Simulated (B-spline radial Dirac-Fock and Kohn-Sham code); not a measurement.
# Magnetic form factor of the 3d shell of Es⁷⁵⁺

System: einsteinium as Es⁷⁵⁺ in the configuration [Ar] 3d6.

The run's input, task.json:

```json
{"items": [{
  "Z": 99,
  "q": 75,
  "cfg": [[1, 0, 2], [2, 0, 2], [2, 1, 6], [3, 0, 2], [3, 1, 6], [3, 2, 6]],
  "A": 252,
  "rrms": 5.8505,
  "do": ["scatter"],
  "s": [0.0, 0.05, 0.1, 0.15, 0.2, 0.25, 0.3, 0.35, 0.4, 0.45, 0.5, 0.6, 0.7, 0.8, 0.9, 1.0, 1.1, 1.2, 1.4, 1.6, 1.8, 2.0, 2.5, 3.0, 3.5, 4.0, 5.0, 6.0],
  "pz": [0, 0.1, 0.2, 0.3, 0.4, 0.5, 0.6, 0.8, 1.0, 1.2, 1.4, 1.6, 1.8, 2.0, 2.5, 3.0, 4.0, 5.0, 7.0, 10.0, 15.0, 20.0, 30.0, 40.0, 60.0, 100.0],
  "hv_scatter": [1000, 2000, 5000, 8047.8, 10000, 30000, 100000, 500000]
}]}
```

Command: `python xray_run.py task.json out`

The computed values come from a B-spline atomic structure program: configuration-average Dirac-Fock orbitals. ⟨j_K⟩ is the integral of the 3d radial density with the spherical Bessel function j_K(4πsr), s = sin θ/λ.

```tsv
s (Å⁻¹)	⟨j0⟩	⟨j2⟩	⟨j4⟩
0	1.0000	0.0000	0.0000
0.05	0.9997	0.0001	0.0000
0.1	0.9988	0.0005	0.0000
0.15	0.9973	0.0011	0.0000
0.2	0.9952	0.0019	0.0000
0.25	0.9925	0.0030	0.0000
0.3	0.9891	0.0043	0.0000
0.35	0.9853	0.0059	0.0000
0.4	0.9808	0.0077	0.0000
0.45	0.9757	0.0097	0.0000
0.5	0.9701	0.0119	0.0001
0.6	0.9573	0.0169	0.0001
0.7	0.9423	0.0228	0.0002
0.8	0.9253	0.0294	0.0004
0.9	0.9065	0.0366	0.0006
1	0.8858	0.0445	0.0009
1.1	0.8636	0.0529	0.0012
1.2	0.8398	0.0617	0.0017
1.4	0.7885	0.0803	0.0031
1.6	0.7331	0.0997	0.0050
```

Radial moments of the shell: ⟨r²⟩ = 0.01645, ⟨r⁴⟩ = 0.0004542, ⟨r⁶⟩ = 1.890e-05 in powers of bohr.
